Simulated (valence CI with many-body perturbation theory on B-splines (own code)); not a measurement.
## Es XCIII: electric-dipole lines

Computed by valence CI with perturbative core correlation (CI+MBPT): five valence electrons over a frozen Dirac-Fock core [He], radial functions for each j: 11 s, 11 p, 10 d, 8 f, 5 g, 2 h, with the one-electron correlation potential Σ1, the two-electron term Σ2, the three-electron term Σ3, Breit, model QED; selected CI, second order for the rest, scaled by the run's own slope (own B-spline code, finite nucleus).

The last digits are not significant, and no measured levels were compared; by estimate large intervals hold to a few tenths of a per cent, small ones and those within an open d or f shell to about a per cent. Among the levels kept, up to 7900 cm⁻¹ of a level comes from second order outside the variational space, and about a tenth of that is noise between levels of different J, which matters for small intervals.

Lines 201 to 250 of 600 in falling wavelength, among levels below 28508 eV, chosen from the strongest by gf and those to the six lowest levels. Wavelengths and rates use the calculated energies. Electric multipoles are in the length gauge, E1 and E2 with the static RPA response of the core. Weak lines are less certain than strong ones. Lines between different terms over intervals too small for the method are left out, as are lines whose strength nearly cancels. The highest levels of a list are the least certain.

Levels are named by their leading jj configuration (3d3/2^4 stands for four electrons in 3d with j = 3/2), which in mixed levels can hold well under half, so a name can repeat and another be missing. Letters in brackets count levels of one name in rising energy.

```tsv
λ vac (Å)	Upper	Lower	A (s⁻¹)	S (a.u.) with core polarisation	S without
4.247	(2s^2 2p1/2^2 5d5/2) J=5/2	(2s^2 2p1/2^2 4p3/2) J=3/2	1.03e+14	2.34e-02	2.34e-02
3.965	(2s^2 2p1/2^2 5s) J=1/2	(2s^2 2p1/2^2 4p1/2) J=1/2	2.40e+13	1.48e-03	1.48e-03
3.841	(2s^2 2p1/2^2 5p1/2) J=1/2	(2s^2 2p1/2^2 4s) J=1/2	7.30e+13	4.08e-03	4.08e-03
3.506	(2s^2 2p1/2^2 5d3/2) J=3/2	(2s^2 2p1/2^2 4p1/2) J=1/2	5.57e+13	4.74e-03	4.74e-03
3.462	(2s^2 2p1/2^2 5p3/2) J=3/2	(2s^2 2p1/2^2 4s) J=1/2	1.97e+13	1.61e-03	1.61e-03
3.040	(2s^2 2p1/2^2 6p1/2) J=1/2	(2s^2 2p1/2^2 4d3/2) J=3/2	2.20e+13	6.10e-04	6.10e-04
3.018	(2s^2 2p1/2^2 6s) J=1/2	(2s^2 2p1/2^2 4p3/2) J=3/2	4.47e+13	1.21e-03	1.21e-03
3.009	(2s^2 2p1/2^2 6g9/2) J=9/2	(2s^2 2p1/2^2 4f7/2) J=7/2	6.15e+13	8.27e-03	8.27e-03
3.003	(2s^2 2p1/2^2 6g9/2) J=9/2	(2s 2p1/2^2 2p3/2 3d3/2) J=7/2	4.08e+13	5.45e-03	5.45e-03
2.961	(2s^2 2p1/2^2 6g7/2) J=7/2	(2s^2 2p1/2^2 4f5/2) J=5/2	1.02e+14	1.04e-02	1.04e-02
2.953	(2s^2 2p1/2^2 6f7/2) J=7/2	(2s^2 2p1/2^2 4d5/2) J=5/2	6.40e+13	6.51e-03	6.51e-03
2.942	(2s^2 2p1/2^2 6f7/2) J=7/2	(2s^2 2p1/2 2p3/2 3d5/2) J=5/2 [b]	3.41e+13	3.43e-03	3.43e-03
2.856	(2s^2 2p1/2^2 6d3/2) J=3/2	(2s^2 2p1/2^2 4p3/2) J=3/2	1.15e+13	5.30e-04	5.30e-04
2.851	(2s^2 2p1/2^2 6f5/2) J=5/2	(2s^2 2p1/2^2 4d3/2) J=3/2	9.60e+13	6.59e-03	6.59e-03
2.824	(2s^2 2p1/2^2 6d5/2) J=5/2	(2s^2 2p1/2^2 4p3/2) J=3/2	6.39e+13	4.26e-03	4.26e-03
2.531	(2s^2 2p1/2^2 6p1/2) J=1/2	(2s^2 2p1/2^2 4s) J=1/2	4.40e+13	7.04e-04	7.04e-04
2.458	(2s^2 2p1/2^2 6d3/2) J=3/2	(2s^2 2p1/2^2 4p1/2) J=1/2	4.18e+13	1.23e-03	1.23e-03
2.431	(2s^2 2p1/2^2 6p3/2) J=3/2	(2s^2 2p1/2^2 4s) J=1/2	1.59e+13	4.51e-04	4.51e-04
2.421	(2s^2 2p3/2^3) J=3/2	(2s 2p1/2^2 2p3/2^2) J=1/2	3.18e+11	8.90e-06	8.91e-06
2.362	(2s^2 2p1/2 2p3/2 4p1/2) J=3/2 [b]	(2s^2 2p1/2 2p3/2 3d3/2) J=1/2 [b]	2.01e+13	5.24e-04	5.24e-04
2.361	(2s^2 2p1/2 2p3/2 4p1/2) J=5/2	(2s^2 2p1/2 2p3/2 3d3/2) J=5/2 [b]	1.59e+13	6.22e-04	6.22e-04
2.360	(2s^2 2p1/2 2p3/2 4p1/2) J=1/2	(2s^2 2p1/2 2p3/2 3d3/2) J=1/2 [a]	4.52e+13	5.86e-04	5.86e-04
2.357	(2s^2 2p1/2 2p3/2 4s) J=1/2	(2s^2 2p1/2 2p3/2 3p3/2) J=1/2 [b]	3.48e+13	4.50e-04	4.50e-04
2.355	(2s^2 2p1/2^2 4p1/2) J=1/2	(2s^2 2p1/2^2 3d3/2) J=3/2	1.04e+14	1.34e-03	1.34e-03
2.355	(2s^2 2p1/2 2p3/2 4p1/2) J=3/2 [b]	(2s^2 2p1/2 2p3/2 3d3/2) J=3/2 [b]	3.48e+13	8.97e-04	8.97e-04
2.354	(2s^2 2p1/2 2p3/2 4p1/2) J=1/2	(2s^2 2p1/2 2p3/2 3d3/2) J=3/2 [a]	5.76e+13	7.42e-04	7.42e-04
2.353	(2s^2 2p1/2 2p3/2 4p1/2) J=5/2	(2s^2 2p1/2 2p3/2 3d3/2) J=7/2	6.91e+13	2.66e-03	2.66e-03
2.352	(2s^2 2p1/2 2p3/2 4p1/2) J=3/2 [b]	(2s^2 2p1/2 2p3/2 3d3/2) J=5/2 [b]	4.26e+13	1.09e-03	1.09e-03
2.352	(2s^2 2p1/2 2p3/2 4p1/2) J=3/2 [a]	(2s^2 2p1/2 2p3/2 3d3/2) J=3/2 [a]	2.09e+13	5.36e-04	5.36e-04
2.351	(2s^2 2p1/2 2p3/2 4s) J=3/2 [b]	(2s^2 2p1/2 2p3/2 3p3/2) J=1/2 [b]	4.94e+13	1.27e-03	1.27e-03
2.351	(2s^2 2p1/2 2p3/2 4p1/2) J=3/2 [a]	(2s^2 2p1/2 2p3/2 3d3/2) J=5/2 [a]	5.94e+13	1.52e-03	1.52e-03
2.346	(2s^2 2p1/2 2p3/2 4p1/2) J=5/2	(2s^2 2p1/2 2p3/2 3d3/2) J=5/2 [a]	1.21e+13	4.62e-04	4.62e-04
2.345	(2s^2 2p3/2^3) J=3/2	(2s 2p1/2^2 2p3/2^2) J=5/2	3.58e+11	9.12e-06	9.13e-06
2.339	(2s^2 2p1/2 2p3/2 4s) J=3/2 [a]	(2s^2 2p1/2 2p3/2 3p3/2) J=3/2 [b]	4.76e+13	1.20e-03	1.20e-03
2.337	(2s^2 2p1/2 2p3/2 4s) J=1/2	(2s^2 2p1/2 2p3/2 3p3/2) J=3/2 [b]	9.32e+13	1.17e-03	1.17e-03
2.335	(2s^2 2p1/2 2p3/2 4s) J=5/2	(2s^2 2p1/2 2p3/2 3p3/2) J=5/2 [b]	7.14e+13	2.69e-03	2.69e-03
2.334	(2s^2 2p1/2 2p3/2 4s) J=3/2 [b]	(2s^2 2p1/2 2p3/2 3p3/2) J=5/2 [b]	1.02e+14	2.57e-03	2.57e-03
2.331	(2s^2 2p1/2 2p3/2 4s) J=3/2 [b]	(2s^2 2p1/2 2p3/2 3p3/2) J=3/2 [b]	3.77e+13	9.41e-04	9.41e-04
2.329	(2s^2 2p1/2^2 4s) J=1/2	(2s^2 2p1/2^2 3p3/2) J=3/2	2.86e+14	3.57e-03	3.57e-03
2.321	(2s^2 2p1/2 2p3/2 4s) J=3/2 [a]	(2s^2 2p1/2 2p3/2 3p3/2) J=3/2 [a]	1.69e+13	4.16e-04	4.16e-04
2.319	(2s^2 2p1/2 2p3/2 4s) J=1/2	(2s^2 2p1/2 2p3/2 3p3/2) J=3/2 [a]	6.64e+13	8.17e-04	8.17e-04
2.317	(2s^2 2p1/2 2p3/2 4s) J=3/2 [a]	(2s^2 2p1/2 2p3/2 3p3/2) J=5/2 [a]	2.06e+14	5.05e-03	5.05e-03
2.317	(2s^2 2p1/2 2p3/2 4s) J=1/2	(2s^2 2p1/2 2p3/2 3p3/2) J=1/2 [a]	8.86e+13	1.09e-03	1.09e-03
2.315	(2s^2 2p1/2 2p3/2 4s) J=5/2	(2s^2 2p1/2 2p3/2 3p3/2) J=7/2	1.91e+14	7.02e-03	7.02e-03
2.314	(2s^2 2p1/2 2p3/2 4s) J=5/2	(2s^2 2p1/2 2p3/2 3p3/2) J=3/2 [a]	1.05e+13	3.86e-04	3.86e-04
2.313	(2s^2 2p1/2 2p3/2 4s) J=3/2 [b]	(2s^2 2p1/2 2p3/2 3p3/2) J=3/2 [a]	7.49e+13	1.83e-03	1.83e-03
2.311	(2s^2 2p1/2 2p3/2 4s) J=3/2 [b]	(2s^2 2p1/2 2p3/2 3p3/2) J=1/2 [a]	1.78e+13	4.33e-04	4.33e-04
2.223	(2s^2 2p1/2^2 4p3/2) J=3/2	(2s^2 2p1/2^2 3d5/2) J=5/2	4.42e+13	9.58e-04	9.58e-04
2.133	(2s^2 2p1/2^2 4f5/2) J=5/2	(2s^2 2p1/2^2 3d5/2) J=5/2	6.36e+13	1.83e-03	1.83e-03
2.107	(2s 2p1/2^2 2p3/2 3d3/2) J=7/2	(2s^2 2p1/2^2 3d5/2) J=5/2	3.86e+14	1.43e-02	1.43e-02
```

Cost: a run of the calculation behind this took 73 s of wall time on one thread of AMD EPYC 9B45 (Zen 5). The host was shared with other jobs.
